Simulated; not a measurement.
A made-up structure of C₂H₂NSi, doublet:

C1  (-0.599, 0.424, -0.866)
Si2  (-0.494, 1.798, 0.238)
C3  (0.188, -0.088, 0.124)
N4  (0.969, -0.933, 0.611)
H5  (-1.037, -0.092, -1.714)
H6  (-0.653, 3.145, 0.656)
(Å)

It is relaxed with PBE-D4/def2-SVP and then PBE0-D4/def2-TZVP. Atoms count as bonded within 1.22 times the sum of their covalent radii (H–H: 0.88 Å). The end point is not checked to be a true minimum.

(1) Does its bonding change? (Judge from chemistry; the calculation decides.)

## Answers

(1) By the calculation: Yes. Formed: none; broken: Si2–C3.

Where it ends: The first stage lowers the energy by 1.73 eV in 12 steps. It ends as C₂H₂NSi ([N][C][CH][SiH]):
| atom | x (Å) | y (Å) | z (Å) |
| --- | --- | --- | --- |
| C1 | -0.3725 | 0.5701 | -0.3682 |
| Si2 | -0.3589 | 2.0841 | 0.4491 |
| C3 | 0.3512 | -0.5720 | 0.0025 |
| N4 | 0.9506 | -1.5106 | 0.3136 |
| H5 | -0.9997 | 0.4885 | -1.2549 |
| H6 | -1.1981 | 3.1937 | -0.0941 |

Labels in which every atom is bracketed show which atoms are joined, not bond orders.

For scale, one of the runs: PBE0-D4/def2-TZVP relaxation, 142 basis functions, launched by `dft run in.yaml --threads 2 --pin off --events-out ev --progress --plain --max-ram 4352MiB`. The run took about 42 s on 2 CPU threads of an Arm Neoverse V1 (shared host).
